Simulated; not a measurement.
Species: Mg VI. Configuration: [He] 2s2 2p3.

Calculated with a radial shooting solver on a logarithmic mesh with Libxc functionals: scalar-relativistic Kohn-Sham, SOGGA, spin-polarised, spherical densities, point nucleus; open shells are filled with parallel spins first.

Energy parts (eV):
total: -5083.302
kinetic: 5094.103
electron-nucleus: -11326.811
Hartree: 1494.983
exchange-correlation: -345.577

Orbitals (lengths in bohr, moments of r in powers of bohr; <r^-3> diverges for s and p1/2):
| orbital | occ. | eigenvalue (eV) | <r^-3> |
|---|---|---|---|
| 1s up | 1 | -1403.553 | - |
| 1s down | 1 | -1398.300 | - |
| 2s up | 1 | -198.3036 | - |
| 2s down | 1 | -187.3096 | - |
| 2p up | 3 | -168.4565 | 34.91 |
| 2p down | 0 | -156.2287 | 33.36 |

The highest occupied level is 2p up at -168.46 eV. Spin moment in Bohr magnetons: 3. For comparison, the ionisation energy in NIST's Atomic Spectra Database is 186.8 eV (semi-empirical). In exact Kohn-Sham theory the highest level is minus the ionisation energy, but local and semilocal functionals leave it too shallow, through self-interaction and a potential that decays too fast; potentials with the right tail come closer. Summed over all electrons, <r^2> = 2.183 bohr^2, which gives a Langevin (diamagnetic) susceptibility term of -1.73 x 10^-6 cm^3/mol. The density falls to 0.001 e/bohr^3 at r = 1.76 bohr.

Cost: the run behind this took 0.07 s on one thread (processor not recorded).
